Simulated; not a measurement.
Kinetic energies: the exact non-interacting value of the Kohn-Sham orbitals and orbital-free approximations, in hartree. Species: Og [Rn] 5f14 6d10 7s2 7p6; Ag [Kr] 4d10 5s1; Cu [Ar] 3d10 4s1; Tc2+ [Kr] 4d5. Method: non-relativistic Kohn-Sham, exchange-only PBE, spin-polarised, spherical densities, point nucleus; computed with a radial shooting solver on a logarithmic mesh with Libxc functionals. Every spin shell is full or empty, so the densities are truly spherical. Functionals are evaluated on that one density, not self-consistently.

functional,Og,Ag,Cu,Tc2+
exact,46322.0,5197.11,1638.96,4203.51
Thomas-Fermi,44433,4917.1,1533.1,3971.0
TF + vW,58818,7121.0,2351.6,5808.6
TF + vW/9,46031,5162.0,1624.0,4175.2
TF + vW/5,47310,5357.9,1696.8,4338.5
LC94,46335,5200.9,1636.5,4206.8
APBEK,46339,5203.9,1638.0,4209.5
Perdew 92,46034,5162.5,1624.2,4175.6
Thakkar,45910,5168.8,1629.5,4182.2
LKT,52692,6218.2,2026.3,5059.8
PG1,51267,6000.1,1945.8,4878.2
DePristo-Kress,46222,5192.9,1635.2,4201.0
Ernzerhof,46110,5177.0,1630.5,4188.1

Timing: 4 timed runs behind this needed 0.14 to 0.26 s of wall time each, on one thread (processor not recorded).
